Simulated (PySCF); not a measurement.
Delta-SCF ions had no search for a lower state. Excitations are Tamm–Dancoff values on a coarser integration grid. The basis has no diffuse functions, so Rydberg states are missing or too high.

Cartesian coordinates (Å):
```xyz
22

N     -0.0013     1.1756     1.3603
B      0.0006     0.8710    -1.3289
N     -0.0005    -1.1757     1.3602
B      0.0012    -0.8709    -1.3289
B      0.9187     1.4472     0.1631
B      0.9196    -1.4467     0.1630
B     -0.9199     1.4465     0.1619
B     -0.9190    -1.4471     0.1618
B      1.1086     0.0003     1.2725
B      1.4148     0.0005    -0.7178
B     -1.1100    -0.0004     1.2715
B     -1.4139    -0.0004    -0.7199
H      0.0012     1.5511    -2.3147
H      0.0021    -1.5510    -2.3149
H      1.7144     2.3299     0.2965
H      1.7159    -2.3289     0.2964
H     -1.7165     2.3285     0.2944
H     -1.7151    -2.3296     0.2942
H      2.0076     0.0005     2.0540
H      2.4918     0.0009    -1.2365
H     -2.0102    -0.0007     2.0516
H     -2.4901    -0.0008    -1.2401
```
Charge 0, spin multiplicity 1.

Question: Estimate the S1 excitation (TDA), LUMO, dipole moment, vertical electron affinity (Delta-SCF) and vertical ionisation energy (Delta-SCF) that PBE0-D3(BJ)/def2-SVP // B3LYP-D3(BJ)/def2-SVP (PySCF 2.14.0) returns for this input.

Answer: 
```json
{
  "S1 excitation (TDA)": "2.31 eV",
  "LUMO": "-4.64 eV",
  "dipole_moment": "0.01 D",
  "vertical electron affinity (Delta-SCF)": "2.99 eV",
  "vertical ionisation energy (Delta-SCF)": "9.82 eV"
}
```
